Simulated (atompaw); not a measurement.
**PBEsol PAW (atompaw) dataset for beryllium (Be), non-relativistic all-electron reference.**

```json
{
 "Element": "Be",
 "Generator": "atompaw 4.2.0.5",
 "Type": "PAW",
 "Functional": "PBEsol",
 "Relativity": "non-relativistic",
 "Frozen core": "none",
 "Valence charge": "4",
 "Reference configuration": "1s2 2s1.75 2p0.25",
 "Partial waves": "1s (bound): rc 0.40 bohr; 2s (bound): rc 0.65 bohr; 2p (bound): rc 3.00 bohr; 2p channel at 1.1 Ry: rc 3.00 bohr; 3d channel at 0.05 Ry: rc 3.00 bohr",
 "Local potential": "bessel scheme, radius 2.40 bohr",
 "Core correction": "none",
 "Augmentation charge": "besselshape compensation charge, radius 2.35 bohr; PAW radius 3.00 bohr; waves and projectors: custom polynom2 7 10 vanderbiltortho"
}
```

All-electron outer shells of the reference configuration (PBEsol, non-relativistic, ld1.x):

| shell | level (eV) | outermost node (bohr) | outermost maximum (bohr) |
| --- | --- | --- | --- |
| 1s | -105.82 | – | 0.27 |
| 2s | -5.70 | 0.60 | 2.04 |
| 2p | -2.12 | – | 2.31 |

Is a potential produced?

No. atompaw 4.2.0.5 stopped with "atompaw: The overlap operator has at least one negative eigenvalue!": the overlap operator built from these waves and projectors is not positive definite.

Time and hardware: the atompaw run behind this lasted 0.16 s of wall time on one thread (processor not recorded).
